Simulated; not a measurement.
The numbers below are computed, except where a source is named.
Excited configurations of At I: one electron is placed in a higher orbital outside [Hg] 6p4. The ground configuration is [Hg] 6p5. Level of theory: scalar-relativistic Kohn-Sham, LDA (Slater exchange, Perdew-Wang correlation), spin-polarised, spherical densities, finite nucleus; open shells are filled with parallel spins first (spin-orbit coupling, left out, can overturn this in heavy ions); Fermi nuclear charge, rms radius 5.5391 fm (a radial shooting solver on a logarithmic mesh with Libxc functionals). Excitation = E - E(ground); binding = E(ion) - E, where the ion is the core of charge +1; n* = 1/sqrt(2 binding) in atomic units, and the quantum defect is n - n*.

outer orbital  excitation (eV)  binding (eV)     n*  quantum defect  eigenvalue (eV)  <r> (bohr)
6d                       8.009         2.251  2.458           3.542           -0.755       6.656
6f                       9.609         0.651  4.572           1.428           -0.382       28.42
7s                       6.214         4.046  1.834           5.166           -2.359       5.661
7p                       7.822         2.438  2.362           4.638           -1.357       8.114
7f                       9.789         0.472  5.370           1.630           -0.298       42.60

The Delta-SCF ionisation energy is 10.260 eV (NIST Atomic Spectra Database: 9.318 eV, measured). Self-interaction in the functional shifts the binding energies and quantum defects, so they are the method's values and not measured ones. Open shells are spherical and high-spin; term and fine-structure splittings are not resolved. Spin-orbit splitting is averaged out at the scalar-relativistic level.

Cost: 7 timed runs behind this took 0.31 to 0.5 s of wall time each (median 0.37 s), on one thread of Intel Xeon Platinum 8488C. The hosts were shared, so the times are rough.
